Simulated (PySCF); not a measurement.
# Mayer bond orders and bond lengths

Nb(CH2)(CH2SiH3)3, C₄H₁₇NbSi₃ (singlet state).
Cartesian coordinates in Å at the PBE0-D3(BJ)/def2-SVP level; atoms count from 1:
```xyz
25
C4H17NbSi3 angstrom
Nb     0.0623   -0.4549    0.5400
C     -0.1572   -0.2770    2.4125
H     -0.7167   -0.5948    3.2992
H      0.6382    0.4771    2.6065
C      2.1649   -0.6005    0.1641
Si     3.1485    0.9920    0.2674
H      2.5676   -1.3059    0.9158
H      2.2942   -1.0439   -0.8425
H      2.8152    1.8911   -0.8799
H      2.8327    1.7204    1.5378
H      4.6272    0.7474    0.2467
C     -0.3665    1.5112   -0.1665
Si    -2.1610    1.5710    0.3929
H      0.1784    2.3585    0.2791
H     -0.2598    1.5401   -1.2668
H     -2.6116    0.1472    0.6197
H     -2.3077    2.3143    1.6755
H     -3.0871    2.1281   -0.6421
C     -0.9877   -2.0241   -0.4747
Si    -1.5475   -1.5896   -2.2099
H     -0.2909   -2.8856   -0.5183
H     -1.8599   -2.3228    0.1378
H     -2.5302   -0.4608   -2.1748
H     -0.3700   -1.1373   -3.0198
H     -2.1854   -2.7373   -2.9292
```

Bond orders from the PBE0/pcSseg-1 (def2-TZVP on Nb) density (PySCF). Geometry: PBE0-D3(BJ)/def2-SVP; no solvent, vibrations or thermal averaging. Atoms past krypton carry effective core potentials; spin–orbit coupling is left out.

(1) Set the Mayer orders of the bonds between heavy atoms beside their lengths.

## Answers

(1) 
```json
{"bond": "Nb1–C2", "length (Å)": "1.894", "Mayer order": "1.964"}
{"bond": "Nb1–C5", "length (Å)": "2.141", "Mayer order": "0.918"}
{"bond": "Nb1–C12", "length (Å)": "2.133", "Mayer order": "1.012"}
{"bond": "Nb1–C19", "length (Å)": "2.144", "Mayer order": "0.907"}
{"bond": "C5–Si6", "length (Å)": "1.875", "Mayer order": "0.885"}
{"bond": "C12–Si13", "length (Å)": "1.881", "Mayer order": "0.853"}
{"bond": "C19–Si20", "length (Å)": "1.874", "Mayer order": "0.885"}
```

By pair of heavy elements: C–Nb: lowest Nb1–C19 (0.907, 2.144 Å), highest Nb1–C2 (1.964, 1.894 Å). C–Si: lowest C12–Si13 (0.853, 1.881 Å), highest C5–Si6 and C19–Si20 (0.885, 1.875 Å). Bonds named together lie within 0.004.

And the bonds to hydrogen?

C–H: 0.83 to 0.92 (8 bonds); H–Si: 0.84 to 0.96 (9 bonds).

Sum the orders of all bonds at each heavy atom with more than one neighbour.

Nb1 4.801, C2 3.723, C5 3.591, Si6 3.706, C12 3.654, Si13 3.574, C19 3.584, Si20 3.704. Orders between atoms that aren't bonded are not in these sums.

Mayer orders depend on the basis set.

A run of the PBE0/pcSseg-1 Nb:def2-TZVP NMR shielding calculation behind this (25 atoms in its input) needed 3.1 min (wall time) on one thread of Arm Neoverse N1, with a peak memory of 1.5 GiB. The host was shared with other jobs.
